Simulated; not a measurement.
Tc IV, 40 electrons, occupied as [Ar] 3d10 4s1.75 4p6 4d4 5s0.25 (fractional occupations, a model configuration).

Calculated with a radial shooting solver on a logarithmic mesh with Libxc functionals: scalar-relativistic Kohn-Sham, r2SCAN, spin-unpolarised, spherical densities, finite nucleus; meta-GGA in the generalised Kohn-Sham scheme; Fermi nuclear charge, rms radius 4.4112 fm.

Energy parts (eV):
part                       energy
total                 -116560.159
kinetic                120361.714
electron-nucleus      -279600.003
Hartree                 46151.979
exchange-correlation    -3473.849

Orbitals (lengths in bohr, moments of r in powers of bohr; <r^-3> diverges for s and p1/2):
orbital  occ.  eigenvalue (eV)   <1/r>      <r^4>  <r^-3>      <r>
1s          2        -20947.00   44.70  6.534e-06       -  0.03429
2s          2        -3029.922   10.10   0.001197       -   0.1495
2p          6        -2712.678   9.794  0.0008596    2770   0.1304
3s          2        -560.8247   3.491    0.05968       -   0.4143
3p          6        -455.6843   3.317    0.06561   469.7   0.4156
3d         10        -286.0535   3.081    0.07000   62.59   0.3988
4s       1.75        -107.4518   1.294      2.337       -    1.052
4p          6         -78.2683   1.162      3.571   71.20    1.154
4d          4         -36.3190  0.8818      11.92   6.050    1.493
5s       0.25         -27.5292  0.4994      83.26       -    2.607

The highest occupied level is 5s at -27.529 eV. The electron density at the nucleus is 1.022e+05 e/bohr^3 (large components only). The density falls to 0.001 e/bohr^3 at r = 3.41 bohr.

Timing: the calculation behind this took 0.13 s (wall time) on one thread (processor not recorded).
